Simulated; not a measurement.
One change: `F/C=C(/Cl)Br` becomes `F/C=C(\Cl)BS`.

PBE0-D4/def2-TZVP geometries, multiplicity 1. Each molecule was computed in one conformer, which needn't be the lowest.

Scalar relativity is left out up to krypton.

```json
{"property": "size of the dipole moment (PBE/def2-TZVPP) / D", "`F/C=C(/Cl)Br`": "0.97"}
{"property": "HOMO–LUMO gap (PBE0/def2-TZVPP) / eV", "`F/C=C(/Cl)Br`": "6.88"}
{"property": "HOMO–LUMO gap (ωB97M-V/def2-TZVPP) / eV", "`F/C=C(/Cl)Br`": "11.19"}
{"property": "size of the dipole moment (B3LYP/def2-TZVPP) / D", "`F/C=C(/Cl)Br`": "1.05"}
{"property": "HOMO energy (PBE0/def2-TZVPP) / eV", "`F/C=C(/Cl)Br`": "-7.36"}
{"property": "HOMO–LUMO gap (PBE/def2-TZVPP) / eV", "`F/C=C(/Cl)Br`": "4.62"}
```

**Question.** What does the change do to each property? (An estimate is asked.)

**Answer.** The calculation gave: 
| property | `F/C=C(\Cl)BS` | shift |
| --- | --- | --- |
| size of the dipole moment (PBE/def2-TZVPP) / D | 2.15 | 1.18 |
| HOMO–LUMO gap (PBE0/def2-TZVPP) / eV | 5.73 | -1.15 |
| HOMO–LUMO gap (ωB97M-V/def2-TZVPP) / eV | 9.88 | -1.31 |
| size of the dipole moment (B3LYP/def2-TZVPP) / D | 2.36 | 1.31 |
| HOMO energy (PBE0/def2-TZVPP) / eV | -7.57 | -0.21 |
| HOMO–LUMO gap (PBE/def2-TZVPP) / eV | 3.72 | -0.90 |

With PBE0 the HOMO falls by 0.21 eV and the LUMO falls by 1.36 eV, so the gap narrows by about 1.15 eV. PBE moves the HOMO by -0.28 eV and ωB97M-V by -0.17 eV. Dipoles are sizes alone; their direction can turn.

B3LYP here is the variant with VWN-RPA as its local correlation; programs differ in this.

Spin–orbit coupling is left out; it splits and shifts lone-pair levels of the heavy atoms by tenths of an eV.

Positive LUMOs are unbound, so they and the gaps depend on the basis.

Wall-clock times of runs on species here (6 to 9 atoms): PBE0-D4/def2-TZVPP single point (2 runs), 1.3 to 3.6 s each; B97M-V/def2-TZVPP single point, 2.8 s; wB97M-V/def2-TZVPP single point (2 runs), 3.8 to 13 s each; PBE0-D4/def2-TZVP relaxation (2 runs), 12 to 38 s each; PBE0-D4/def2-TZVP vibrational analysis, 30 s. They ran on 4 threads of Arm Neoverse V1 or Intel Xeon 6975P-C. The hosts were shared, so the times are rough. The program was a development build.
